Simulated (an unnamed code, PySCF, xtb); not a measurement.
Reaction 4 R1 + R2 → 4 P1 + P2, each structure at its B3LYP-D3(BJ)/def2-SVP stationary point, reached from a drawn start (curvature not checked).
P1: H2 (SMILES [H][H]), charge 0, multiplicity 1.
R1: H2O (SMILES O), charge 0, multiplicity 1.
R2: SiH4 (SMILES [SiH4]), charge 0, multiplicity 1.
P2, H4O4Si (SMILES O[Si](O)(O)O) (charge 0, multiplicity 1):
```xyz
9

Si     0.00000     0.00000     0.00000
O      0.99989     0.98214     0.87469
H      1.82473     0.57762     1.16822
O     -0.99989    -0.98214     0.87469
H     -1.82473    -0.57762     1.16822
O      0.98214    -0.99989    -0.87469
H      0.57762    -1.82473    -1.16822
O     -0.98214     0.99989    -0.87469
H     -0.57762     1.82473    -1.16822
```

P less R. No zero-point or thermal terms. One arrangement of each flexible species, with no search for the lowest.

Frozen-core correlation throughout.

Programs: the unnamed code with Gaussian orbitals; PySCF for the D3/D4 terms; xtb for the GFN methods. No computed number here is a measurement.

The comparison value is -365.9 kJ/mol (CCSD(T)/cc-pV(T+d)Z). It is a level with limits of its own, not the exact answer.

Task: Order these levels by how close they come to the comparison value for the reaction energy, closest first: BLYP-D4/def2-TZVPP, BLYP-D3(BJ)/def2-TZVPP, PBE0/def2-TZVPP, GFN1-xTB, MP2/cc-pV(T+d)Z. Give each level's value less the comparison value.

Result: BLYP-D4/def2-TZVPP (5.8 kJ/mol), GFN1-xTB (9.0 kJ/mol), BLYP-D3(BJ)/def2-TZVPP (15.0 kJ/mol), MP2/cc-pV(T+d)Z (-23.6 kJ/mol), PBE0/def2-TZVPP (44.0 kJ/mol)
